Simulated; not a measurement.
Values are calculated unless marked as measured or tabulated.
All-electron atom: Md I in [Rn] 5f12 6d1 7s2 (not the ground configuration). Level of theory: scalar-relativistic Kohn-Sham, PBE, spin-polarised, spherical densities, finite nucleus; open shells are filled with parallel spins first (spin-orbit coupling, left out, can overturn this in heavy ions); Fermi nuclear charge, rms radius 5.89 fm (estimated from 0.836 A^(1/3) + 0.57 fm) (a radial shooting solver on a logarithmic mesh with Libxc functionals). Some entries of the table are withheld. Estimate them.

orbital,occ.,eigenvalue (eV),<r^2> (bohr^2)
1s down,1,-146215.3,0.0001988
1s up,1,-146215.3,0.0001988
2s up,1,-28375.39,0.002931
2s down,1,-28375.37,0.002931
2p up,3,-22702.96,0.002774
2p down,3,-22702.94,0.002774
3s up,1,-7374.466,0.01883
3s down,1,-7374.160,0.01883
3p up,3,-5832.481,0.02105
3p down,3,-5832.152,0.02105
3d up,5,-4682.548,0.01770
3d down,5,-4682.283,0.01770
4s up,1,-1979.235,0.08519
4s down,1,-1979.036,0.08519
4p up,3,-1477.499,0.1023
4p down,3,-1477.336,0.1023
4d up,5,-1039.276,0.1105
4d down,5,-1039.091,0.1105
4f up,7,-599.0241,0.1040
4f down,7,-598.7287,0.1040
5s up,1,-460.2204,0.3457
5s down,1,-459.3142,0.3452
5p up,3,-298.8784,0.4479
5p down,3,-297.7414,0.4474
5d up,5,-148.0501,0.6016
5d down,5,-146.7604,0.6010
6s up,1,-66.6307,1.656
6s down,1,-65.4535,1.662
6p up,3,-29.1370,(1)
6p down,3,-28.1512,(2)
5f up,7,-10.9636,(3)
5f down,5,-9.6757,(4)
7s up,1,-5.1677,14.32
7s down,1,-4.6180,14.94
6d up,1,(5),12.75
6d down,0,(6),14.71

Answer. 
(1) 6p up <r^2> (bohr^2): 2.719
(2) 6p down <r^2> (bohr^2): 2.736
(3) 5f up <r^2> (bohr^2): 1.335
(4) 5f down <r^2> (bohr^2): 1.353
(5) 6d up eigenvalue (eV): -1.7477
(6) 6d down eigenvalue (eV): -1.1379

Timing: the calculation behind this took 0.37 s of wall time on one thread (processor not recorded).
